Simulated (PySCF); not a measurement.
Labels have come off several samples. The candidates:

A. `InChI=1S/C4H6F3P/c1-2-8-3-4(5,6)7/h2H,3H2,1H3`
B. `C1=CC=C[Si]1(C)F`
C. `CC(C)n1ncc([SiH3])n1`

Spectrum 1. ¹³C{¹H} NMR (computed): δ 217.3 (CH), 135.0 (C), 41.0 (CH2), 26.5 (CH3).

Spectrum 2. ¹³C{¹H} NMR (computed): δ 147.6 (CH), 137.4 (C), 57.9 (CH), 25.4 (CH3).

Spectrum 3. ¹³C{¹H} NMR (computed): δ 155.5 (CH), 133.3 (CH), -3.7 (CH3).

[PySCF: σ from GIAO-PBE0/pcSseg-1; GFN2-xTB structure; gas phase; no relativistic terms; rapidly exchanging positions averaged; one conformer]

Referencing at the same level of theory: TMS for ¹³C. Splittings of carbon signals by F and P are missing where no couplings were computed. Shifts are as computed. Against solution values, carbons near 30 ppm lie about +3 ppm off and those near 130 ppm about +5 ppm. Of 1211 compounds with measured shifts, 218 miss one by over three times the rms of a fit or turn the order of signals round; such compounds aren't used in these exercises.

Which spectrum belongs to which compound?

## Answers

1–A, 2–C, 3–B.

- Spectrum 1 (A): 4 ¹³C signals; δC 135.0 is a CF3 carbon; δC 26.5 is a methyl carbon.
- Spectrum 2 (C): 4 ¹³C signals; δC 147.6 is an aromatic CH next to a ring nitrogen; δC 57.9 is an sp3 CH bonded to N.
- Spectrum 3 (B): 3 ¹³C signals; δC 155.5 is an alkene CH; δC 133.3 is an alkene CH.

Cost: 3 timed runs behind this (PBE0/pcSseg-1 NMR shielding; inputs of 14 to 20 atoms) took 22 s to 1.9 min of wall time each, on one thread of Arm Neoverse N1 or Arm Neoverse V2 (where recorded). Some hosts were shared with other jobs, which can slow a run.
